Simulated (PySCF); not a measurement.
# Removing the step error of a finite difference

System: CH₄Se₂, singlet, at a GFN2-xTB geometry. Level: CAMB3LYP/6-31G, polarisability (PySCF). Sums are taken with unrounded values, so a last digit can differ.

Second differences of the energy in a field along z gave a polarisability along z of 44.067 bohr³ at step 0.005 and 44.092 bohr³ at step 0.02 (atomic units).

Question: Extrapolate to zero step.

Answer: The leading error of a symmetric difference goes as h², so A(h) = A0 + c h². Then c = (44.092 - (44.067))/(0.02² - 0.005²) = 66.9 (atomic units) and A0 = 44.067 - c × 0.005² = 44.065 bohr³. The analytic value from the same program and level is 44.065 bohr³: the smaller step missed it by 0.002, the extrapolation by 0.000.
